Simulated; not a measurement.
`C#C[CH](Cl)[SnH3]` + `O=CO` → `O=C[O][SnH3]` + `C#CCCl`  (ligand exchange at the Sn–C bond)

Calculated with an electronic-structure code (gas phase, PBE0-D4/def2-TZVP geometries, no zero-point term in ΔE). CBS: MP2 limit from def2 TZ/QZ plus the TZ coupled-cluster correction, frozen cores. This one scheme is used for every species. Functionals use def2-TZVPP. def2 core potentials past Kr. For Sn outer-core shells are correlated without core-valence functions, which leaves a few kJ/mol of doubt a bond. One conformer a species, not always the lowest.

| level | ΔE (kJ/mol) |
| --- | --- |
| PBE0-D4 | -57.5 |
| PBE0 | -60.3 |
| HF/def2-TZVPP | -77.0 |
| MP2/def2-TZVPP | -55.7 |

**Question.** What does CCSD(T)/CBS give? (Estimate.)

**Answer.** Computed: -64.0 kJ/mol. The listed levels differ from it by 6.5, 3.7, -13.0, 8.3 kJ/mol.

Largest T1 diagnostic among the species: 0.017.

In def2-TZVPP, CCSD(T) changes the Hartree–Fock value by +16.1 kJ/mol (the triples alone add +0.9 kJ/mol) and MP2 changes it by +21.2 kJ/mol. The D4 term adds +4.9 kJ/mol with B3LYP and +2.9 kJ/mol with PBE0; it sums over pairs of atoms, weighted by their polarisabilities, and B3LYP, whose exchange is more repulsive, gets the larger term.

B3LYP here is the variant with VWN-RPA as its local correlation; programs differ in this.

CCSD(T)/CBS has its own doubt, a few kJ/mol and more with outer-core shells, so smaller differences from it don't rank the levels.

Wall-clock times of runs on species here (5 to 10 atoms): PBE0-D4/def2-TZVPP single point (4 runs), 1.2 to 3.9 s each; CCSD(T)/def2-TZVPP single point (4 runs), 11 s to 3.1 min each. They ran on 2 to 4 threads of various AMD EPYC, Arm Neoverse and Intel Xeon processors. The hosts were shared, so the times are rough. The program was a development build.
